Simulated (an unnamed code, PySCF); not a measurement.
Dimer: CHN (SMILES C#N) (first 3 atoms) with GeH4 (SMILES [GeH4]); geometry from B3LYP-D3(BJ)/def2-TZVP.
(charge 0, multiplicity 1):
```xyz
8

C     -0.15556    -0.04077     0.51889
N     -0.30974     0.43186    -0.51399
H     -0.01173    -0.47753     1.48292
Ge     0.11915     0.00495     4.72599
H     -0.53213     1.23971     4.08741
H     -0.79599    -0.57265     5.81214
H      1.48405     0.37636     5.31792
H      0.32570    -1.06181     3.63214
```

Quantity: the interaction energy.

Monomers are frozen at their geometry in the pair; levels with a basis set take the counterpoise correction.

Cores are frozen in the correlated methods. Filled d and f shells under p-block atoms count as core. CBS: X⁻³ extrapolation of the correlation energy, Hartree–Fock from the larger set.

Codes used: unnamed code (Gaussian basis) for Hartree–Fock, density functionals and correlated methods; PySCF for the dispersion terms. Values without a source in brackets are computed.

Costs are ratios of core time to PBE/def2-TZVPPD (roughly 10 s), for whole runs (searches for the state included, and forces where a run took them) on one shared machine, so rough; each difference counts from -0.78 kcal/mol (MP2/CBS(aug-cc-pVTZ, aug-cc-pVQZ) + ΔCCSD(T)/aug-cc-pVDZ, a level with limits of its own).

```json
[
 {"level": "BLYP/def2-TZVPPD", "basis functions": "213", "cost": "×0.9"},
 {"level": "PBE/def2-TZVPPD", "basis functions": "213", "cost": "×1"},
 {"level": "MP2/aug-cc-pVTZ", "basis functions": "266", "cost": "×1"},
 {"level": "BHLYP/def2-TZVPPD", "basis functions": "213", "cost": "×1"},
 {"level": "PBE0/def2-TZVPPD", "basis functions": "213", "cost": "×2"},
 {"level": "PBE0-D3(BJ)/def2-TZVPPD", "basis functions": "213", "cost": "×2"},
 {"level": "CAM-B3LYP/def2-TZVPPD", "basis functions": "213", "cost": "×2"},
 {"level": "B2PLYP-D3(BJ)/def2-TZVPPD", "basis functions": "213", "cost": "×2"},
 {"level": "wB97X-V/def2-TZVPPD", "basis functions": "213", "cost": "×3"},
 {"level": "wB97M-V/def2-TZVPPD", "basis functions": "213", "cost": "×4"},
 {"level": "MP2/aug-cc-pVQZ", "basis functions": "483", "cost": "×4"},
 {"level": "CCSD(T)/aug-cc-pVDZ", "basis functions": "127", "cost": "×4"}
]
```

Each difference (kcal/mol): BLYP/def2-TZVPPD 0.96; PBE/def2-TZVPPD 0.24; MP2/aug-cc-pVTZ 0.05; BHLYP/def2-TZVPPD 0.53; PBE0/def2-TZVPPD 0.33; PBE0-D3(BJ)/def2-TZVPPD -0.27; CAM-B3LYP/def2-TZVPPD 0.45; B2PLYP-D3(BJ)/def2-TZVPPD -0.04; wB97X-V/def2-TZVPPD 0.07; wB97M-V/def2-TZVPPD 0.09; MP2/aug-cc-pVQZ 0.01; CCSD(T)/aug-cc-pVDZ 0.22.

The unnamed code is a quantum-chemistry and plane-wave program.
